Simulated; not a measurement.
Species: Yb+. Configuration: [Xe] 4f14 6s1 (the NIST ground configuration). All-electron calculation, scalar-relativistic Kohn-Sham, AM05, spin-polarised, spherical densities, finite nucleus; open shells are filled with parallel spins first (spin-orbit coupling, left out, can overturn this in heavy ions); Fermi nuclear charge, rms radius 5.3108 fm. Program: a radial shooting solver on a logarithmic mesh with Libxc functionals.

Normalised radial functions P(r) = r R(r), r in bohr:

r	5s up	5p up	4f down
0.003924	0.1342	0.0125	0.0000
0.005318	0.1542	0.0206	0.0000
0.007266	0.1680	0.0339	0.0000
0.009847	0.1675	0.0539	0.0001
0.01345	0.1418	0.0842	0.0002
0.01823	0.0819	0.1240	0.0005
0.02471	-0.0169	0.1705	0.0014
0.03376	-0.1441	0.2120	0.0043
0.04575	-0.2472	0.2196	0.0118
0.0625	-0.2511	0.1552	0.0315
0.08471	-0.0901	0.0001	0.0763
0.1157	0.2004	-0.2087	0.1725
0.1568	0.3849	-0.3180	0.3416
0.2143	0.1995	-0.1648	0.6005
0.2904	-0.2900	0.2107	0.8889
0.3967	-0.5671	0.4738	1.1072
0.5376	-0.1766	0.2616	1.1374
0.7345	0.6055	-0.3391	0.9786
0.9954	1.0549	-0.8400	0.7280
1.36	0.9153	-0.9306	0.4715
1.843	0.4931	-0.6659	0.2744
2.518	0.1601	-0.3186	0.1383
3.412	0.0308	-0.1026	0.0618
4.662	0.0027	-0.0185	0.0223
6.318	0.0001	-0.0017	0.0062
8.632	0.0000	-0.0001	0.0010
11.7	0.0000	0.0000	0.0001

5s up: eigenvalue -61.762 eV, 4 radial nodes at r = 0.0236, 0.0940, 0.245, 0.579 bohr, <r> = 1.21 bohr, 90 % of the charge inside 1.75 bohr. 5p up: eigenvalue -34.279 eV, 3 radial nodes at r = 0.0847, 0.247, 0.623 bohr, <r> = 1.45 bohr, 90 % of the charge inside 2.15 bohr. 4f down: eigenvalue -9.769 eV, 0 radial nodes, <r> = 0.782 bohr, 90 % of the charge inside 1.37 bohr.

Time and hardware: the run behind this needed 0.64 s on one thread (processor not recorded).
